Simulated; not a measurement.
Ideal-gas functions of `[O]=[V]([OH])([OH])[F]` at 298.15 K and 1 bar, from a frequency run at PBE0-D4/def2-TZVP.

Molar mass 119.95 g/mol, point group Cs (symmetry number 1), electronic degeneracy 1, moments of inertia 129.386, 130.721, 150.553 u Å². Harmonic wavenumbers (cm⁻¹, unscaled): 221, 232, 264, 276, 287, 383, 422, 658, 674, 742, 812, 835, 1152, 3883, 3888.

Use S(trans) = R[1.5 ln M + 2.5 ln T − 1.1517]; rotational temperatures θ = 24.2544 K / I; S(rot) = R[ln(√π/σ · √(T³/θAθBθC)) + 1.5]; for each mode x = 1.438777 ν̃/T, S = R[x/(eˣ − 1) − ln(1 − e⁻ˣ)] and H = RT x/(eˣ − 1); 1 cm⁻¹ = 0.0119627 kJ/mol; R = 8.31446 J/(mol·K).

Question: By hand: the entropy, in J/(mol·K).

Answer: Translation 168.6. Rotation: θ = 0.1875, 0.1855, 0.1611 K, giving 109.8. Vibration, mode by mode: 8.16, 7.80, 6.84, 6.52, 6.24, 4.30, 3.70, 1.51, 1.42, 1.09, 0.83, 0.76, 0.21, 0.00, 0.00, in all 49.4. Electronic 0.0. Sum 327.8 J/(mol·K).

Question: By hand: H − E and G − E in kJ/mol, counted from the electronic energy.

Answer: Zero-point energy ½ × 14729 × 0.0119627 = 88.1; thermal vibration 9.3; translation, rotation and pV give 4 RT = 9.9. H − E = 107.3 kJ/mol, and G − E = 107.3 − 298.15 × 327.8/1000 = 9.6 kJ/mol.

Vibration gives 15 % of the entropy. The sum counts one conformer and one mirror image; others add a mixing term.

Wall-clock times of runs on this molecule (7 atoms): PBE0-D4/def2-TZVP relaxation, 30 s; PBE0-D4/def2-TZVP vibrational analysis, 99 s. They ran on 4 threads (processor not recorded). The program was a development build.
